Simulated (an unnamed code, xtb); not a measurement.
**Two structures of CH4ISi−**

Structure X: a singlet given by its coordinates. Structure Y: `C[SiH-]I`, a singlet. Both are isolated ions in the gas phase, relaxed with B3LYP-D3(BJ)/def2-SVPD.

X (Å):

```json
{"atom": "C", "x (Å)": "-0.2043", "y (Å)": "-0.0852", "z (Å)": "-1.1771"}
{"atom": "I", "x (Å)": "-2.5073", "y (Å)": "-1.0642", "z (Å)": "2.1092"}
{"atom": "Si", "x (Å)": "-0.2662", "y (Å)": "-0.0363", "z (Å)": "0.5632"}
{"atom": "H", "x (Å)": "-0.3825", "y (Å)": "1.3059", "z (Å)": "1.2002"}
{"atom": "H", "x (Å)": "-0.7692", "y (Å)": "0.6357", "z (Å)": "-1.7780"}
{"atom": "H", "x (Å)": "0.0395", "y (Å)": "-1.0146", "z (Å)": "-1.7030"}
{"atom": "H", "x (Å)": "0.6986", "y (Å)": "-0.9001", "z (Å)": "1.3007"}
```

Close contacts (Å): C1–Si3 1.74, I2–Si3 2.91, C1–H5 1.10, C1–H6 1.10, Si3–H4 1.49, Si3–H7 1.49.

Y (Å):

```xyz
7

C    -1.2136    1.1292    0.3548
I     1.1579   -0.8415    2.1064
Si   -1.4345   -0.6416    1.1666
H    -1.2075    1.9213    1.1211
H    -2.0901    1.3089   -0.2976
H    -0.3059    1.2384   -0.2593
H    -1.0842   -1.4221   -0.1182
```

Energies in hartree; the thermal terms are from B3LYP-D3(BJ)/def2-SVPD harmonic frequencies (ideal gas, rigid rotor, one conformer each, 298.15 K, 1 atm) and include the zero-point energy:

```
                               X           Y
E, CCSD(T)/def2-SVPD  −626.142017  −626.162517
    E, MP2/def2-SVPD  −626.089293  −626.106331
  E, MP2/def2-TZVPPD  −626.659936  −626.675567
   zero-point energy     0.040464     0.043360
        H(298 K) − E     0.046774     0.049593
        G(298 K) − E     0.010135     0.013028
```

Problem. Correct the CCSD(T) difference for the basis set by the MP2 change, then work out ΔE, ΔE₀, ΔH and ΔG for X → Y in kcal/mol (1 Eh = 627.51 kcal/mol) and the equilibrium ratio [Y]/[X].

Solution. 1. Differences Y − X: CCSD(T) −0.020500, MP2 in the small set −0.017038, MP2 in the large set −0.015631 Eh.
2. ΔE = −0.020500 + (−0.015631 − (−0.017038)) = −0.019093 Eh = −11.98 kcal/mol.
3. ΔE₀ = ΔE + ΔZPE = −0.019093 + (+0.002896) Eh = −10.16 kcal/mol.
4. ΔH = ΔE + (+0.002819) Eh = −10.21 kcal/mol.
5. ΔG = ΔE + (+0.002893) Eh = −10.17 kcal/mol, so ΔS = (ΔH − ΔG)/T = −0.7 J/(mol K).
6. kT = 0.9442 mEh, so K = [Y]/[X] = exp(−ΔG/kT) = exp(+17.16) ≈ 2.8 × 10^7.

Structure Y is favoured at this temperature. An error of 1 kcal/mol in ΔG would change K by a factor of 5.4. GFN2-xTB gave ΔE the other sign. Mirror images and further conformers aren't counted.

Other levels gave ΔE = +0.7 (GFN2-xTB); −45.8 (HF/STO-3G, GFN2-xTB geometries); −10.3 (r2SCAN-D4/def2-SVPD, GFN2-xTB geometries); −11.9 (B3LYP-D3(BJ)/def2-SVPD); −13.7 (HF/def2-SVPD); −10.7 (MP2/def2-SVPD); −12.9 (CCSD(T)/def2-SVPD) kcal/mol. The correlated steps freeze 10 core orbitals; the filled d shell of I is correlated, in a basis made for valence electrons. Atoms past krypton carry core potentials in the def2 sets, without spin–orbit terms. Programs: unnamed code, xtb 6.7.1.

Wall time of the runs with 7 atoms in the input: unnamed code (12 runs), 0.3 s to 1.8 min each. They ran on 2 threads of Arm Neoverse V1. Each time covers all that its run computed. The hosts were shared, so the times are rough. The unnamed code was a development build.
